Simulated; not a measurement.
## Nudged elastic band run: C2H9AlSi2

input.yaml

```yaml
crystal:
  periodic: [false, false, false]
  atoms:
    - { symbol: Si, position_ang: [-2.13973, -0.060092, -1.165334] }
    - { symbol: Si, position_ang: [-0.355059, -1.063982, -0.233885] }
    - { symbol: C, position_ang: [0.57822, -0.021565, 0.977908] }
    - { symbol: C, position_ang: [1.394191, 1.22949, 0.413155] }
    - { symbol: Al, position_ang: [2.380517, -0.039264, 1.276051] }
    - { symbol: H, position_ang: [-1.777438, 1.114856, -1.882878] }
    - { symbol: H, position_ang: [-3.100543, 0.319115, -0.185348] }
    - { symbol: H, position_ang: [-2.797355, -0.927558, -2.084111] }
    - { symbol: H, position_ang: [0.533549, -1.468767, -1.274768] }
    - { symbol: H, position_ang: [-0.784874, -2.269742, 0.396467] }
    - { symbol: H, position_ang: [-0.062886, 0.265511, 1.800413] }
    - { symbol: H, position_ang: [1.374476, 1.33294, -0.663547] }
    - { symbol: H, position_ang: [1.117143, 2.173862, 0.861086] }
    - { symbol: H, position_ang: [3.62679, -0.614005, 1.793591] }
basis:
  gaussian: { orbitals: STO-3G }
hamiltonian:
  xc: hf
neb:
  order_check: false
  images: 7
  f_tol: 0.05
  max_iterations: 60
  final_atoms:
    - { symbol: Si, position_ang: [-2.06937272, 0.08337119, -1.42418282] }
    - { symbol: Si, position_ang: [-0.48511505, -0.96340383, -0.2205626] }
    - { symbol: C, position_ang: [0.80447257, 0.15042797, 0.53591116] }
    - { symbol: C, position_ang: [0.75250442, 1.45145827, 0.3556367] }
    - { symbol: Al, position_ang: [2.22229205, -0.54876296, 1.58375648] }
    - { symbol: H, position_ang: [-1.51512368, 0.78997296, -2.52849835] }
    - { symbol: H, position_ang: [-2.80002532, 1.01654318, -0.63595466] }
    - { symbol: H, position_ang: [-3.00078407, -0.86029786, -1.94347611] }
    - { symbol: H, position_ang: [0.17767838, -1.92118084, -1.04400172] }
    - { symbol: H, position_ang: [-1.10093287, -1.7115824, 0.82613673] }
    - { symbol: H, position_ang: [2.31316717, -2.00283996, 1.82049343] }
    - { symbol: H, position_ang: [-0.01021875, 1.96550911, -0.22212212] }
    - { symbol: H, position_ang: [1.48106545, 2.13784104, 0.77747672] }
    - { symbol: H, position_ang: [3.21739342, 0.38374313, 2.14818715] }
  initial_path:
    images:
      - { positions_ang: [[-2.13973, -0.060092, -1.165334], [-0.355059, -1.063982, -0.233885], [0.57822, -0.021565, 0.977908], [1.394191, 1.22949, 0.413155], [2.380517, -0.039264, 1.276051], [-1.777438, 1.114856, -1.882878], [-3.100543, 0.319115, -0.185348], [-2.797355, -0.927558, -2.084111], [0.533549, -1.468767, -1.274768], [-0.784874, -2.269742, 0.396467], [-0.062886, 0.265511, 1.800413], [1.374476, 1.33294, -0.663547], [1.117143, 2.173862, 0.861086], [3.62679, -0.614005, 1.793591]] }
      - { positions_ang: [[-2.14789101, -0.05641117, -1.17589315], [-0.37991644, -1.03909873, -0.24089783], [0.51317919, 0.05106286, 0.95521153], [1.37506453, 1.24885499, 0.36448253], [2.35583312, -0.05117385, 1.2576433], [-1.77697787, 1.13585317, -1.906942], [-3.11297674, 0.34164956, -0.18455951], [-2.80284529, -0.9310222, -2.09990773], [0.52675131, -1.43973833, -1.27147719], [-0.80975308, -2.23686257, 0.42821346], [0.18923319, -0.02604464, 1.88338922], [1.35877504, 1.31107119, -0.71538147], [1.12846022, 2.21287176, 0.81321125], [3.57006484, -0.55021304, 1.92170759]] }
      - { positions_ang: [[-2.15605202, -0.05273033, -1.18645229], [-0.40477388, -1.01421545, -0.24791067], [0.44813838, 0.12369071, 0.93251506], [1.35593805, 1.26821998, 0.31581007], [2.33114924, -0.06308371, 1.23923559], [-1.77651774, 1.15685035, -1.93100601], [-3.12541049, 0.36418412, -0.18377103], [-2.80833557, -0.9344864, -2.11570445], [0.51995363, -1.41070967, -1.26818638], [-0.83463217, -2.20398313, 0.45995993], [0.44135238, -0.31760029, 1.96636544], [1.34307407, 1.28920237, -0.76721593], [1.13977745, 2.25188153, 0.7653365], [3.51333968, -0.48642108, 2.04982417]] }
      - { positions_ang: [[-2.16421303, -0.0490495, -1.19701144], [-0.42963132, -0.98933218, -0.2549235], [0.38309757, 0.19631857, 0.90981859], [1.33681158, 1.28758497, 0.2671376], [2.30646537, -0.07499356, 1.22082789], [-1.77605761, 1.17784752, -1.95507001], [-3.13784423, 0.38671869, -0.18298254], [-2.81382586, -0.9379506, -2.13150118], [0.51315594, -1.381681, -1.26489558], [-0.85951125, -2.1711037, 0.49170639], [0.69347156, -0.60915593, 2.04934166], [1.32737311, 1.26733356, -0.8190504], [1.15109467, 2.29089129, 0.71746175], [3.45661451, -0.42262912, 2.17794076]] }
      - { positions_ang: [[-2.17237404, -0.04536866, -1.20757059], [-0.45448876, -0.9644489, -0.26193633], [0.31805676, 0.26894642, 0.88712212], [1.3176851, 1.30694996, 0.21846513], [2.28178149, -0.08690342, 1.20242018], [-1.77559748, 1.1988447, -1.97913402], [-3.15027798, 0.40925325, -0.18219405], [-2.81931615, -0.9414148, -2.14729791], [0.50635825, -1.35265233, -1.26160477], [-0.88439034, -2.13822426, 0.52345286], [0.94559075, -0.90071158, 2.13231788], [1.31167214, 1.24546475, -0.87088487], [1.1624119, 2.32990105, 0.669587], [3.39988935, -0.35883716, 2.30605734]] }
      - { positions_ang: [[-2.14662371, -0.0131837, -1.26172365], [-0.46214534, -0.96418764, -0.2515929], [0.43966072, 0.23931681, 0.79931938], [1.17638993, 1.34307704, 0.25275803], [2.26690913, -0.2023683, 1.29775426], [-1.71047903, 1.09662676, -2.1164751], [-3.06271481, 0.56107573, -0.2956342], [-2.86468313, -0.92113557, -2.09634246], [0.42418828, -1.49478446, -1.207204], [-0.93852597, -2.0315638, 0.59912383], [1.28748486, -1.17624367, 2.05436177], [0.98119942, 1.42547584, -0.70869418], [1.24207529, 2.28188605, 0.69655943], [3.35426537, -0.17319209, 2.2665898]] }
      - { positions_ang: [[-2.12087338, 0.01900126, -1.3158767], [-0.46980191, -0.96392637, -0.24124947], [0.56126467, 0.2096872, 0.71151664], [1.03509476, 1.37920411, 0.28705092], [2.25203677, -0.31783319, 1.39308833], [-1.64536058, 0.99440883, -2.25381618], [-2.97515165, 0.71289822, -0.40907435], [-2.91005011, -0.90085633, -2.04538701], [0.34201831, -1.63691659, -1.15280324], [-0.9926616, -1.92490333, 0.67479479], [1.62937896, -1.45177577, 1.97640566], [0.65072669, 1.60548693, -0.54650349], [1.32173867, 2.23387105, 0.72353186], [3.30864139, 0.01245299, 2.22712225]] }
      - { positions_ang: [[-2.09512305, 0.05118623, -1.37002976], [-0.47745848, -0.9636651, -0.23090603], [0.68286862, 0.18005758, 0.6237139], [0.89379959, 1.41533119, 0.32134381], [2.23716441, -0.43329807, 1.48842241], [-1.58024213, 0.89219089, -2.39115726], [-2.88758848, 0.8647207, -0.52251451], [-2.95541709, -0.8805771, -1.99443156], [0.25984834, -1.77904872, -1.09840248], [-1.04679724, -1.81824287, 0.75046576], [1.97127307, -1.72730786, 1.89844955], [0.32025397, 1.78549802, -0.3843128], [1.40140206, 2.18585604, 0.75050429], [3.26301741, 0.19809806, 2.1876547]] }
      - { positions_ang: [[-2.06937272, 0.08337119, -1.42418282], [-0.48511505, -0.96340383, -0.2205626], [0.80447257, 0.15042797, 0.53591116], [0.75250442, 1.45145827, 0.3556367], [2.22229205, -0.54876296, 1.58375648], [-1.51512368, 0.78997296, -2.52849835], [-2.80002532, 1.01654318, -0.63595466], [-3.00078407, -0.86029786, -1.94347611], [0.17767838, -1.92118084, -1.04400172], [-1.10093287, -1.7115824, 0.82613673], [2.31316717, -2.00283996, 1.82049343], [-0.01021875, 1.96550911, -0.22212212], [1.48106545, 2.13784104, 0.77747672], [3.21739342, 0.38374313, 2.14818715]] }
```

Command:

```bash
$ dft run input.yaml --threads 1 --pin off --max-ram 2048MiB --backend cpu --events-out ev --progress --plain --runs-dir out
```

Output, in part (warnings, iteration lines, the closing report on the highest movable image, with atoms numbered from 0):

```
NEB end point (image 0): max|allowed force component| = 1.952e-2 eV/Å (the criterion of neb.relax_end_points is 1.000e-2)
NEB end point (image 8): max|allowed force component| = 1.329e-2 eV/Å (the criterion of neb.relax_end_points is 1.000e-2)
NEB iter   1: max|band force component| = 9.279e0 eV/Å  barrier→ = 6.0458 eV  barrier← = 6.8382 eV  Δτ_max = 0.2000 Å  (276 SCF iters)
NEB iter   2: max|band force component| = 2.904e0 eV/Å  barrier→ = 3.7809 eV  barrier← = 4.5733 eV  Δτ_max = 0.2000 Å  (219 SCF iters)
NEB iter   3: max|band force component| = 1.642e0 eV/Å  barrier→ = 3.5421 eV  barrier← = 4.3345 eV  Δτ_max = 0.1995 Å  (210 SCF iters)
NEB iter   4: max|band force component| = 2.002e0 eV/Å  barrier→ = 3.7054 eV  barrier← = 4.4978 eV  Δτ_max = 0.1026 Å  (208 SCF iters)
NEB iter   5: max|band force component| = 9.778e-1 eV/Å  barrier→ = 3.4692 eV  barrier← = 4.2616 eV  Δτ_max = 0.1023 Å  (198 SCF iters)
NEB iter   6: max|band force component| = 1.182e0 eV/Å  barrier→ = 3.3919 eV  barrier← = 4.1843 eV  Δτ_max = 0.0500 Å  (192 SCF iters)
NEB iter   7: max|band force component| = 1.067e0 eV/Å  barrier→ = 3.2575 eV  barrier← = 4.0499 eV  Δτ_max = 0.0504 Å  (169 SCF iters)
NEB iter   8: max|band force component| = 8.022e-1 eV/Å  barrier→ = 3.1204 eV  barrier← = 3.9128 eV  Δτ_max = 0.1008 Å  (177 SCF iters)
NEB iter   9: max|band force component| = 9.626e-1 eV/Å  barrier→ = 2.9219 eV  barrier← = 3.7143 eV  Δτ_max = 0.1008 Å  (199 SCF iters)
NEB iter  10: max|band force component| = 9.346e-1 eV/Å  barrier→ = 2.7814 eV  barrier← = 3.5738 eV  Δτ_max = 0.0998 Å  (196 SCF iters)
NEB iter  11: max|band force component| = 5.648e-1 eV/Å  barrier→ = 2.8283 eV  barrier← = 3.6207 eV  Δτ_max = 0.1978 Å  (187 SCF iters)
NEB iter  12: max|band force component| = 2.624e0 eV/Å  barrier→ = 3.2880 eV  barrier← = 4.0804 eV  Δτ_max = 0.0999 Å  (192 SCF iters)
NEB iter  13: max|band force component| = 6.276e-1 eV/Å  barrier→ = 3.4489 eV  barrier← = 4.2414 eV  Δτ_max = 0.0958 Å  (172 SCF iters)
NEB iter  14: max|band force component| = 1.770e0 eV/Å  barrier→ = 3.5601 eV  barrier← = 4.3525 eV  CI = image 2  Δτ_max = 0.2000 Å  (163 SCF iters)
NEB iter  15: max|band force component| = 1.291e0 eV/Å  barrier→ = 3.6833 eV  barrier← = 4.4757 eV  CI = image 2  Δτ_max = 0.1997 Å  (187 SCF iters)
NEB iter  16: max|band force component| = 7.260e-1 eV/Å  barrier→ = 3.4589 eV  barrier← = 4.2513 eV  CI = image 2  Δτ_max = 0.1412 Å  (186 SCF iters)
NEB iter  17: max|band force component| = 6.199e-1 eV/Å  barrier→ = 3.3765 eV  barrier← = 4.1689 eV  CI = image 2  Δτ_max = 0.0654 Å  (172 SCF iters)
NEB iter  18: max|band force component| = 4.379e-1 eV/Å  barrier→ = 3.3578 eV  barrier← = 4.1502 eV  CI = image 2  Δτ_max = 0.1899 Å  (168 SCF iters)
NEB iter  19: max|band force component| = 3.764e-1 eV/Å  barrier→ = 3.3499 eV  barrier← = 4.1423 eV  CI = image 2  Δτ_max = 0.0499 Å  (182 SCF iters)
NEB iter  20: max|band force component| = 1.617e-1 eV/Å  barrier→ = 3.3368 eV  barrier← = 4.1292 eV  CI = image 2  Δτ_max = 0.1159 Å  (166 SCF iters)
NEB iter  21: max|band force component| = 2.107e-1 eV/Å  barrier→ = 3.3209 eV  barrier← = 4.1133 eV  CI = image 2  Δτ_max = 0.0583 Å  (167 SCF iters)
NEB iter  22: max|band force component| = 2.056e-1 eV/Å  barrier→ = 3.3141 eV  barrier← = 4.1065 eV  CI = image 2  Δτ_max = 0.0584 Å  (168 SCF iters)
NEB iter  23: max|band force component| = 1.255e-1 eV/Å  barrier→ = 3.3088 eV  barrier← = 4.1012 eV  CI = image 2  Δτ_max = 0.1163 Å  (170 SCF iters)
NEB iter  24: max|band force component| = 1.572e-1 eV/Å  barrier→ = 3.3012 eV  barrier← = 4.0936 eV  CI = image 2  Δτ_max = 0.0898 Å  (168 SCF iters)
NEB iter  25: max|band force component| = 1.635e-1 eV/Å  barrier→ = 3.2939 eV  barrier← = 4.0863 eV  CI = image 2  Δτ_max = 0.0449 Å  (171 SCF iters)
NEB iter  26: max|band force component| = 1.620e-1 eV/Å  barrier→ = 3.2913 eV  barrier← = 4.0837 eV  CI = image 2  Δτ_max = 0.0450 Å  (169 SCF iters)
NEB iter  27: max|band force component| = 1.818e-1 eV/Å  barrier→ = 3.2888 eV  barrier← = 4.0812 eV  CI = image 2  Δτ_max = 0.0225 Å  (173 SCF iters)
NEB iter  28: max|band force component| = 5.999e-2 eV/Å  barrier→ = 3.2876 eV  barrier← = 4.0800 eV  CI = image 2  Δτ_max = 0.0449 Å  (174 SCF iters)
NEB iter  29: max|band force component| = 6.321e-2 eV/Å  barrier→ = 3.2856 eV  barrier← = 4.0780 eV  CI = image 2  Δτ_max = 0.0224 Å  (171 SCF iters)
NEB iter  30: max|band force component| = 5.841e-2 eV/Å  barrier→ = 3.2848 eV  barrier← = 4.0772 eV  CI = image 2  Δτ_max = 0.0224 Å  (177 SCF iters)
NEB iter  31: max|band force component| = 4.765e-2 eV/Å  barrier→ = 3.2843 eV  barrier← = 4.0767 eV  CI = image 2  Δτ_max = 0.0000 Å  (504 SCF iters)
Total energy: -24221.17074775 eV, -890.1116072808 hartree
Atom 0 at    -2.182974    -0.065310    -1.296628 Å, force    -0.001541    -0.003010     0.000991 eV/Å
Atom 1 at    -0.485549    -0.936534    -0.111870 Å, force    -0.008369    -0.021114    -0.018045 eV/Å
Atom 2 at     0.178498     0.355553     1.092355 Å, force    -0.002656     0.006762     0.046625 eV/Å
Atom 3 at     1.296262     1.268769     0.454135 Å, force     0.038816     0.004306    -0.034650 eV/Å
Atom 4 at     2.304078    -0.001457     1.289398 Å, force     0.018256     0.016573    -0.008153 eV/Å
Atom 5 at    -1.769343     1.070182    -2.049356 Å, force     0.004041    -0.001298     0.000341 eV/Å
Atom 6 at    -3.257134     0.341062    -0.456156 Å, force    -0.002790     0.001311    -0.004716 eV/Å
Atom 7 at    -2.703717    -1.014397    -2.222441 Å, force     0.004150    -0.001465     0.000242 eV/Å
Atom 8 at     0.488720    -1.440105    -1.034389 Å, force     0.007697     0.000126     0.004760 eV/Å
Atom 9 at    -0.936030    -2.082327     0.605725 Å, force    -0.003036     0.002814    -0.002367 eV/Å
Atom 10 at     0.916091    -0.452616     1.916591 Å, force    -0.036253    -0.000181     0.013779 eV/Å
Atom 11 at     1.308997     1.298804    -0.627872 Å, force    -0.012854     0.007532     0.004974 eV/Å
Atom 12 at     1.264375     2.287174     0.823593 Å, force    -0.005071    -0.005270     0.011556 eV/Å
Atom 13 at     3.564727    -0.658000     1.645715 Å, force    -0.000388    -0.007086    -0.015336 eV/Å
Dipole moment:     0.922499    -0.221745     0.107225 e Å
```

The run converged. Neighbouring images differ by up to 2.7 eV, so the band resolves the path poorly. A vibrational analysis at the climbing image gives one clearly imaginary mode, 761i cm⁻¹: a first-order saddle point. The orbitals stay closed-shell, which can raise the energy where a bond breaks towards radicals; this wasn't checked here. Limits of this set-up: minimal basis.

Final band (atoms are numbered from 1 in the order of the input):

```json
{"image": "0", "path coordinate (Å)": "0.00", "energy (eV)": "0.00", "C3–H11 (Å)": "1.08", "C4–Al5 (Å)": "1.82", "Al5–H11 (Å)": "2.52"}
{"image": "1", "path coordinate (Å)": "0.90", "energy (eV)": "0.55", "C3–H11 (Å)": "1.07", "C4–Al5 (Å)": "1.82", "Al5–H11 (Å)": "2.21"}
{"image": "2", "path coordinate (Å)": "1.81", "energy (eV)": "3.28", "C3–H11 (Å)": "1.37", "C4–Al5 (Å)": "1.82", "Al5–H11 (Å)": "1.59"}
{"image": "3", "path coordinate (Å)": "2.80", "energy (eV)": "2.13", "C3–H11 (Å)": "2.43", "C4–Al5 (Å)": "1.94", "Al5–H11 (Å)": "1.47"}
{"image": "4", "path coordinate (Å)": "3.79", "energy (eV)": "1.40", "C3–H11 (Å)": "2.65", "C4–Al5 (Å)": "2.32", "Al5–H11 (Å)": "1.45"}
{"image": "5", "path coordinate (Å)": "4.78", "energy (eV)": "-0.47", "C3–H11 (Å)": "2.90", "C4–Al5 (Å)": "2.70", "Al5–H11 (Å)": "1.47"}
{"image": "6", "path coordinate (Å)": "5.77", "energy (eV)": "-0.76", "C3–H11 (Å)": "2.93", "C4–Al5 (Å)": "2.77", "Al5–H11 (Å)": "1.48"}
{"image": "7", "path coordinate (Å)": "6.75", "energy (eV)": "-0.78", "C3–H11 (Å)": "2.93", "C4–Al5 (Å)": "2.77", "Al5–H11 (Å)": "1.48"}
{"image": "8", "path coordinate (Å)": "7.73", "energy (eV)": "-0.79", "C3–H11 (Å)": "2.93", "C4–Al5 (Å)": "2.77", "Al5–H11 (Å)": "1.48"}
```

Time of the run: 2.9 min on 1 thread of AMD EPYC 9R14 (Zen 4), on a shared host, peak memory 0.12 GiB.
